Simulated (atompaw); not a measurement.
**What the settings do to the PAW (atompaw) potential of europium (Eu)**

Base potential:

atompaw 4.2.0.5 input, output lines left out:

```
Eu 63
GGA-PBE scalarrelativistic loggrid 2001 logderivrange -5 5 251
6 6 5 4 0 0
6 1 0
5 2 0
4 3 7
0 0 0
c
c
c
c
v
v
c
c
c
v
v
c
c
v
v
3
3.00 2.15 2.00 1.90
n
n
y
0.2
n
y
0.45
n
custom polynom vanderbiltortho sinc
4 1 vpsmatchnc
2.00
2.65
2.45
3.00
3.00
3.00
1.20
1.20
```

All-electron outer shells of the reference configuration (PBE, scalar-relativistic, ld1.x):

```tsv
shell	level (eV)	outermost node (bohr)	outermost maximum (bohr)
4p	-258.32	0.30	0.55
4d	-134.83	0.27	0.57
5s	-44.66	0.67	1.23
5p	-23.77	0.72	1.41
6s	-3.62	1.67	3.60
4f	-2.72	–	0.60
5d	-1.56	0.82	2.16
6p	-1.20	2.02	4.93
```

Cutoffs, loose and tight: the cutoffs (Ry, on a coarse ladder) from which the occupation-weighted sum of valence levels, in a spherical-Bessel basis at the reference potential, stays within 10 and 1 mRy of its value at 400 Ry. They see the waves, projectors and local potential, not the compensation charge or the core. A dash means not determined.

A true bound ghost makes a file unfit for plane-wave use even where its test errors are small: the radial tests pick states by their node count and pass the ghost by.

| change | outcome | cutoff, loose | cutoff, tight | bound ghosts |
| --- | --- | --- | --- | --- |
| base | generated | 140 Ry | 230 Ry | s |
| wave 6p (bound): rc 3.00 bohr becomes 6p (bound): rc 2.76 bohr | generated | 140 Ry | 230 Ry | s |
| core [Kr] 4d10 4f6, valence charge 11; reference 5s2 5p6 5d1 6s1.5 6p0; waves now 5s (bound): rc 1.85 bohr; 6s (bound): rc 3.00 bohr; 5p (bound): rc 2.80 bohr; 6p (bound): rc 3.00 bohr; 5d (bound): rc 3.00 bohr; 5d channel at 3.1 Ry: rc 3.00 bohr; local potential vpsmatchnc scheme with l = 3 at 1 Ry, radius 2.50 bohr; core correction smooth core density matched at 1.85 bohr; augmentation sinc compensation charge, radius 2.25 bohr; PAW radius 3.00 bohr; waves and projectors: custom polynom vanderbiltortho | generated | 12 Ry | 21 Ry | s |
| local potential troulliermartins scheme with l = 4 at 1 Ry, radius 2.00 bohr | generated | 140 Ry | 230 Ry | none |
| functional PBEsol | generated | 140 Ry | 230 Ry | s |
| wave 5d channel at 0.2 Ry: rc 3.00 bohr becomes 5d channel at -0.06 Ry: rc 3.00 bohr | generated | 140 Ry | 230 Ry | s |

Task: What comes out with this change to the base: augmentation sinc compensation charge, radius 2.15 bohr; PAW radius 3.00 bohr; waves and projectors: custom rrkj gramschmidtortho?

Result: outcome: failed: atompaw: The overlap operator has at least one negative eigenvalue!. Cause: the overlap operator built from these waves and projectors is not positive definite.

Timing: 7 timed runs behind this (1 unconverged or failed) lasted 10 to 73 s of wall time each (median 59 s), on one thread (processor not recorded).
